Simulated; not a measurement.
Start from `O=C(O)c1cccc(O)c1` and change one atom or group to get `CCc1cccc(C(=O)O)c1`.

PBE0-D4/def2-TZVP geometries, multiplicity 1. Each molecule was computed in one conformer, which needn't be the lowest.

```
                                        property  `O=C(O)c1cccc(O)c1`
         HOMO–LUMO gap (ωB97M-V/def2-TZVPP) / eV                 9.49
             LUMO energy (B3LYP/def2-TZVPP) / eV                -1.66
           HOMO energy (ωB97M-V/def2-TZVPP) / eV                -8.93
           LUMO energy (ωB97M-V/def2-TZVPP) / eV                 0.56
             HOMO–LUMO gap (PBE/def2-TZVPP) / eV                 3.51
size of the dipole moment (B3LYP/def2-TZVPP) / D                 2.78
```

Task: What does the change do to each property? (An estimate is asked.)

Result: the program gave:
| property | `CCc1cccc(C(=O)O)c1` | shift |
| --- | --- | --- |
| HOMO–LUMO gap (ωB97M-V/def2-TZVPP) / eV | 9.98 | 0.49 |
| LUMO energy (B3LYP/def2-TZVPP) / eV | -1.59 | 0.07 |
| HOMO energy (ωB97M-V/def2-TZVPP) / eV | -9.36 | -0.43 |
| LUMO energy (ωB97M-V/def2-TZVPP) / eV | 0.62 | 0.06 |
| HOMO–LUMO gap (PBE/def2-TZVPP) / eV | 4.06 | 0.55 |
| size of the dipole moment (B3LYP/def2-TZVPP) / D | 2.55 | -0.23 |

With PBE0 the HOMO falls by 0.43 eV and the LUMO rises by 0.07 eV, so the gap widens by about 0.50 eV. PBE moves the HOMO by -0.51 eV and ωB97M-V by -0.43 eV. Dipoles are sizes alone; their direction can turn.

Positive LUMOs are unbound, so they and the gaps depend on the basis.

B3LYP here is the variant with VWN-RPA as its local correlation; programs differ in this.

Wall times of runs on species here (16 to 21 atoms): PBE0-D4/def2-TZVPP single point (2 runs), 2.1 to 10 s each on one NVIDIA H100 GPU, with 2 to 4 threads; PBE0-D4/def2-TZVP vibrational analysis, 3 min on one NVIDIA H100 GPU, with 2 threads. The processor was AMD EPYC 7R13. The hosts and some GPUs were shared with other jobs. The program was a development build.
